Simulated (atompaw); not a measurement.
# Building the PAW (atompaw) potential for N (PBE, non-relativistic).

nitrogen, PAW, made with atompaw 4.2.0.5 (PBE, non-relativistic). Core [He], reference 2s2 2p3. Waves: 2s (bound): rc 1.05 bohr; 2s channel at -0.75 Ry: rc 1.85 bohr; 2p (bound): rc 1.85 bohr; 2p channel at 0.25 Ry: rc 1.85 bohr; 3d channel at -0.05 Ry: rc 1.80 bohr; 3d channel at 2.75 Ry: rc 1.85 bohr. Local part: troulliermartins scheme with l = 3 at 0.5 Ry, radius 1.40 bohr. Core correction: smooth core density matched at 1.35 bohr. Augmentation charge: besselshape compensation charge, radius 1.65 bohr; PAW radius 1.85 bohr; waves and projectors: custom polynom vanderbiltortho.

All-electron outer shells of the reference configuration (PBE, non-relativistic, ld1.x):

| shell | level (eV) | outermost node (bohr) | outermost maximum (bohr) |
| --- | --- | --- | --- |
| 2s | -18.56 | 0.32 | 1.02 |
| 2p | -7.10 | – | 0.98 |

(1) Is a potential produced?

Results:

(1) No. atompaw 4.2.0.5 stopped with "atompaw: The overlap operator has at least one negative eigenvalue!": the overlap operator built from these waves and projectors is not positive definite.

The atompaw run behind this lasted 0.14 s of wall time on one thread (processor not recorded).
